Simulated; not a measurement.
Computed with an electronic-structure code on PBE0-D4/def2-TZVP structures; ΔE is electronic, products minus reactants. CCSD(T)/CBS adds triple-zeta CCSD(T) − MP2 to the extrapolated MP2 energy (def2 sets, frozen cores). DFT in def2-TZVPP. def2 core potentials past Kr. For Br, Sn outer-core shells are correlated without core-valence functions, which leaves a few kJ/mol of doubt a bond. Scalar relativity is left out up to krypton. One conformer a species, not always the lowest.

Reaction (substitution at a C–O bond): `C[O][Sn][OH]` + `[NH2][Al]([F])[Br]` → `C[NH][Al]([F])[Br]` + `[OH][Sn][OH]`

```tsv
level	ΔE (kJ/mol)
LDA (SPW92)	-16.9
ωB97X-V	-14.6
HF/def2-SVP	-5.6
HF/CBS(def2)	-12.3
```

What does CCSD(T)/CBS give? (Best estimate.)

The calculation gave: -16.8 kJ/mol. The listed levels differ from it by -0.1, 2.2, 11.2, 4.5 kJ/mol.

Largest T1 diagnostic among the species: 0.018.

Leaving LDA and LC-ωPBE aside and taking each functional with its dispersion term where it has one, the values, not all of them listed here, spread over 7.7 kJ/mol, from PBE-QIDH to BLYP-D4. In def2-TZVPP, CCSD(T) changes the Hartree–Fock value by −3.9 kJ/mol (the triples alone add +0.2 kJ/mol) and MP2 changes it by −5.9 kJ/mol.

CCSD(T)/CBS has its own doubt, a few kJ/mol and more with outer-core shells, so smaller differences from it don't rank the levels.

Wall times of runs on species here (5 to 9 atoms): BLYP-D4/def2-TZVPP single point (4 runs), 1.1 to 2.1 s each; PBE0-D4/def2-TZVP vibrational analysis (4 runs), 38 s to 3 min each. They ran on 2 to 4 threads of AMD EPYC 7R13 or virtual AMD Turin (where recorded). Some hosts were shared, so the times are rough. The program was a development build.
